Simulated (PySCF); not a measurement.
## Ionisation energy of Ra⁸⁶⁺ by level of theory

Ra⁸⁶⁺ 1s2 (1S) → Ra⁸⁷⁺ 1s1 (2S), as a difference of total energies. All numbers are calculated (PySCF 2.14, the spin-free X2C one-electron Hamiltonian (Gaussian nucleus), in an uncontracted even-tempered set (16 s from 310 bohr⁻², ratio 2.2; 7 p from 460 bohr⁻², ratio 2.4; 4 d from 1400 bohr⁻², ratio 2.4; 3 f from 2100 bohr⁻², ratio 2.4; 3 g from 3100 bohr⁻², ratio 2.4)). Correlated levels: nothing frozen; virtual orbitals above 40 to 60 times the deepest correlated orbital energy dropped. The calculations carry no spin-orbit coupling.

```json
{"method": "UHF", "ionisation energy (eV)": "117204.6", "difference from reference (eV)": "+351.1"}
{"method": "MP2 (all electrons)", "ionisation energy (eV)": "117207.1", "difference from reference (eV)": "+353.6"}
{"method": "SCS-MP2 (all electrons)", "ionisation energy (eV)": "117207.6", "difference from reference (eV)": "+354.1"}
{"method": "CCSD (all electrons)", "ionisation energy (eV)": "117207.1", "difference from reference (eV)": "+353.6"}
```

Reference: 116853.5 ± 0.5 eV (theoretical estimate listed by NIST; NIST Atomic Spectra Database, ionization energies).

For this ion Breit and QED terms and the two-electron picture change, all absent here, outweigh the differences among the correlated methods.

With two correlated electrons CCSD is exact in that space.
